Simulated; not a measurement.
All-electron atom: the uranium ion U45+ in [Kr] 4d10 4f1 (the NIST ground configuration). All-electron calculation, Dirac Kohn-Sham, relativistic LDA (MacDonald-Vosko exchange, VWN5 correlation), spin-unpolarised, spherical densities, finite nucleus; open shells fill j = l - 1/2 first; Fermi nuclear charge, rms radius 5.8571 fm. Program: a radial shooting solver on a logarithmic mesh with Libxc functionals.

Unscreened Slater integrals over Kohn-Sham orbitals (hartree). Large and small components are both included. Empty in this configuration: 4f7/2.

integral,value
"F0(4f5/2,4f5/2)",3.0605
"F2(4f5/2,4f5/2)",1.6420
"F4(4f5/2,4f5/2)",1.0773
"F0(4f5/2,4d5/2)",2.8738
"F2(4f5/2,4d5/2)",1.4185
"F4(4f5/2,4d5/2)",0.91658
"G1(4f5/2,4d5/2)",1.3933
"G3(4f5/2,4d5/2)",0.97553
"G5(4f5/2,4d5/2)",0.72109
"F0(4f5/2,4d3/2)",2.9138
"F2(4f5/2,4d3/2)",1.4473
"G1(4f5/2,4d3/2)",1.4676
"G3(4f5/2,4d3/2)",1.0191
"F0(4f5/2,4p3/2)",2.8512
"F2(4f5/2,4p3/2)",1.4147
"G2(4f5/2,4p3/2)",1.0629
"G4(4f5/2,4p3/2)",0.79180
"F0(4f5/2,4f7/2)",3.0429
"F2(4f5/2,4f7/2)",1.6353
"F4(4f5/2,4f7/2)",1.0736
"G2(4f5/2,4f7/2)",1.6166
"G4(4f5/2,4f7/2)",1.0618
"G6(4f5/2,4f7/2)",0.77922
"F0(4d5/2,4d5/2)",2.7692
"F2(4d5/2,4d5/2)",1.4063
"F4(4d5/2,4d5/2)",0.95694
"F0(4d5/2,4d3/2)",2.8031
"F2(4d5/2,4d3/2)",1.4193
"G2(4d5/2,4d3/2)",1.4074
"G4(4d5/2,4d3/2)",0.95812
"F0(4d5/2,4p3/2)",2.7479
"F2(4d5/2,4p3/2)",1.3994
"G1(4d5/2,4p3/2)",1.7223
"G3(4d5/2,4p3/2)",1.1069
"F0(4d5/2,4f7/2)",2.8596
"F2(4d5/2,4f7/2)",1.4198
"F4(4d5/2,4f7/2)",0.92017
"G1(4d5/2,4f7/2)",1.4105
"G3(4d5/2,4f7/2)",0.98727
"G5(4d5/2,4f7/2)",0.72973
"F0(4d3/2,4d3/2)",2.8388
"F2(4d3/2,4d3/2)",1.4355
"F0(4d3/2,4p3/2)",2.7803
"F2(4d3/2,4p3/2)",1.4086
"G1(4d3/2,4p3/2)",1.7045
"G3(4d3/2,4p3/2)",1.0998
"F0(4d3/2,4f7/2)",2.8989
"F2(4d3/2,4f7/2)",1.4478
"G3(4d3/2,4f7/2)",1.0185
"G5(4d3/2,4f7/2)",0.75004
"F0(4p3/2,4p3/2)",2.7356
"F2(4p3/2,4p3/2)",1.4159
"F0(4p3/2,4f7/2)",2.8377
"F2(4p3/2,4f7/2)",1.4168
"G2(4p3/2,4f7/2)",1.0754
"G4(4p3/2,4f7/2)",0.80046
"F0(4f7/2,4f7/2)",3.0257
"F2(4f7/2,4f7/2)",1.6293
"F4(4f7/2,4f7/2)",1.0704
"F6(4f7/2,4f7/2)",0.78557

Cost: the calculation behind this took 0.12 s of wall time on one thread (processor not recorded).
